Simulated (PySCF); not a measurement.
The 8-electron isoelectronic series, spin-free X2C

Calculated with PySCF 2.14 from differences of total energies of unrestricted determinants, without spin-orbit coupling. Each ion has its own even-tempered basis scaled to its charge (18s13p5d5f4g for the first); frozen: nothing. Ionisation energies in eV, correlation energies of the ion in mhartree.

```csv
ion,configuration,UHF,LDA,PBE,PBE0,r2SCAN,MP2 (all electrons),E_corr MP2,"NIST (with spin-orbit, Breit and QED)"
Lr⁹⁵⁺,[He] 2s2 2p4 (3P),35308.2,35293.3,35313.1,35312.3,35318.3,35310.3,-419.8,33400 ± 400 (t)
Rf⁹⁶⁺,[He] 2s2 2p4 (3P),36103.3,36088.2,36108.2,36107.5,36113.6,36105.4,-425.2,34100 ± 400 (t)
Db⁹⁷⁺,[He] 2s2 2p4 (3P),36909.4,36894.1,36914.5,36913.7,36919.9,36911.5,-430.8,34800 ± 400 (t)
Sg⁹⁸⁺,[He] 2s2 2p4 (3P),37727.1,37711.5,37732.3,37731.4,37737.7,37729.2,-436.6,35600 ± 500 (t)
Bh⁹⁹⁺,[He] 2s2 2p4 (3P),38556.4,38540.7,38561.7,38560.8,38567.3,38558.6,-442.8,36300 ± 500 (t)
Hs¹⁰⁰⁺,[He] 2s2 2p4 (3P),39397.5,39381.5,39402.9,39402.0,39408.5,39399.6,-449.2,37000 ± 500 (t)
Mt¹⁰¹⁺,[He] 2s2 2p4 (3P),40250.5,40234.3,40256.0,40255.1,40261.7,40252.6,-456.1,37800 ± 500 (t)
Ds¹⁰²⁺,[He] 2s2 2p4 (3P),41115.6,41099.2,41121.3,41120.3,41127.0,41117.8,-463.1,38500 ± 500 (t)
```

Each ion has its own basis, which adds noise of up to about 0.1 % along the series.

NIST values marked (s) are semi-empirical, (t) theoretical. Open shells are high-spin determinants of the terms that Hund's rules give; for the heavier ions, far from LS coupling, these are not the ground levels.

Spin-orbit coupling of the open shells is absent from the calculated values and included in NIST's; it grows fast with Z.

At high Z the X2C-1e correlation energies are inflated by the missing two-electron picture change in the 1s pairs.
